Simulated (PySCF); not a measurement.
Choosing a molecule for a target property.

All species are isolated and taken at one optimised geometry, non-relativistic unless stated. Electronic properties by PySCF.

Dipoles, sizes and rotational constants follow the conformer. The torsions of the flexible species, by atom-mapped SMILES:
- `[N:1]#[C:2][SiH2:3][C:4]1[CH2:5][C@@H:6]1[C:7]#[N:8]`: C2–Si3–C4–C5 -50°
- `[CH3:1][C@@H:2]1[CH2:3][CH2:4][Si:5]1[CH2:6][Cl:7]`: C4–Si5–C6–Cl7 -161°
- `[CH3:1][C:2]([O-:3])/[CH:4]=[CH:5]/[O:6][C:7]([CH3:8])=[S:9]`: C1–C2–C4–C5 180°, C4–C5–O6–C7 180°, C5–O6–C7–C8 0°
- `[O:1]=[C:2][NH:3][C:4]1=[CH:5][C@@H:6]([OH:7])[CH2:8]1`: O1–C2–N3–C4 -2°, C2–N3–C4–C5 2°, H–O7–C6–C5 42°
- `[CH3:1][C:2]([CH3:3])([NH2:4])[CH2:5][SiH2:6]`: C1–C2–C5–Si6 -74°, H–N4–C2–C1 -57°, H–N4–C2–C1 -177°
- `[CH2:1]=[C:2]([SiH3:3])[CH2:4][C:5]([F:6])[F:7]`: C1–C2–C4–C5 89°, C2–C4–C5–F6 70°

(1) Wanted: smallest rotational constant above 0.96 GHz (GFN2-xTB) and isotropic g value above 2.0036 (unrestricted B3LYP/pcH-1, mean-field spin–orbit), at GFN2-xTB geometries. Which candidate meets both?
A. `C[C]([O-])/C=C/OC(C)=S` [radical]
B. `C=C([SiH3])C[C](F)F` [radical]
C. `C([Si]1[C@H](C)CC1)Cl` [radical]
D. `C1[C@H](O)C=C1N[C]=O` [radical]
E. `N#C[SiH2][C]1C[C@@H]1C#N` [radical]
F. `CC(C)(N)C[SiH2]` [radical]

Answers

(1) B. Computed values:
```csv
species,smallest rotational constant,isotropic g value
C[C]([O-])/C=C/OC(C)=S [radical],0.448 GHz,2.00577
N#C[SiH2][C]1C[C@@H]1C#N [radical],0.781 GHz,2.00260
C([Si]1[C@H](C)CC1)Cl [radical],0.908 GHz,2.00293
C1[C@H](O)C=C1N[C]=O [radical],1.013 GHz,2.00150
C=C([SiH3])C[C](F)F [radical],1.200 GHz,2.00370
CC(C)(N)C[SiH2] [radical],1.741 GHz,2.00351
```

Cost: 6 timed runs behind this (inputs of 13 to 18 atoms) took 37 s to 2.2 min of wall time each (median 58 s), on one thread of various AMD EPYC, Arm Neoverse and Intel Xeon processors. The hosts were shared with other jobs, which can slow a run.
